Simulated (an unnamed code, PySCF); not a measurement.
Donor–acceptor adduct: BGeH5 (SMILES [BH2][GeH3]) (first 7 atoms) with H2O (SMILES O); geometry from B3LYP-D3(BJ)/def2-TZVP.
(charge 0, multiplicity 1):
```xyz
10

B      1.22285     0.28758     0.80215
Ge    -0.61922    -0.01847    -0.12898
H      2.03321    -0.56623     0.58764
H      1.62736     1.41308     0.76436
H     -0.56441     0.02659    -1.67015
H     -1.24588    -1.39666     0.23702
H     -1.70654     1.01016     0.29427
O      0.94142     0.08063     2.47672
H      0.57034    -0.79575     2.65207
H      0.30577     0.73561     2.79758
```

Quantity: the interaction energy.

Interaction energies are E(AB) − E(A) − E(B) at the monomers' geometry in the complex; basis-set methods are counterpoise corrected.

Correlated levels freeze the cores. Filled d and f shells under p-block atoms count as core. CBS(a, b) extrapolates the correlation energy as X⁻³ and adds the Hartree–Fock energy of set b.

Codes used: the unnamed code with Gaussian orbitals; PySCF for the dispersion terms. Each number belongs to the level named beside it.

Costs are ratios of core time to PBE/def2-TZVPPD (roughly 15 s), for whole runs (searches for the state included, and forces where a run took them) on one shared machine, so rough; each difference counts from -24.57 kcal/mol (MP2/CBS(aug-cc-pVDZ, aug-cc-pVTZ) + ΔCCSD(T)/aug-cc-pVDZ, a level with limits of its own).

```json
[
 {"level": "SVWN5/def2-TZVPPD", "basis functions": "250", "cost": "×0.8", "difference (kcal/mol)": "-12.62"},
 {"level": "PBE/def2-TZVPPD", "basis functions": "250", "cost": "×1", "difference (kcal/mol)": "-1.88"},
 {"level": "BLYP-D3(BJ)/def2-TZVPPD", "basis functions": "250", "cost": "×1", "difference (kcal/mol)": "1.12"},
 {"level": "revPBE/def2-TZVPPD", "basis functions": "250", "cost": "×1", "difference (kcal/mol)": "2.82"},
 {"level": "revPBE-D3(BJ)/def2-TZVPPD", "basis functions": "250", "cost": "×1", "difference (kcal/mol)": "-0.53"},
 {"level": "MP2/aug-cc-pVTZ", "basis functions": "312", "cost": "×1", "difference (kcal/mol)": "-0.63"},
 {"level": "PBE0-D3(BJ)/def2-TZVPPD", "basis functions": "250", "cost": "×1", "difference (kcal/mol)": "-3.55"},
 {"level": "r2SCAN-D3(BJ)/def2-TZVPPD", "basis functions": "250", "cost": "×2", "difference (kcal/mol)": "-3.54"},
 {"level": "CAM-B3LYP-D3(BJ)/def2-TZVPPD", "basis functions": "250", "cost": "×2", "difference (kcal/mol)": "-1.56"},
 {"level": "B2PLYP-D3(BJ)/def2-TZVPPD", "basis functions": "250", "cost": "×3", "difference (kcal/mol)": "0.02"},
 {"level": "B97M-V/def2-TZVPPD", "basis functions": "250", "cost": "×3", "difference (kcal/mol)": "-1.44"},
 {"level": "CCSD(T)/aug-cc-pVDZ", "basis functions": "145", "cost": "×6", "difference (kcal/mol)": "3.97"}
]
```

The cheapest listed level whose difference stays within 0.25 kcal/mol: B2PLYP-D3(BJ)/def2-TZVPPD (0.02 kcal/mol, cost ×3).
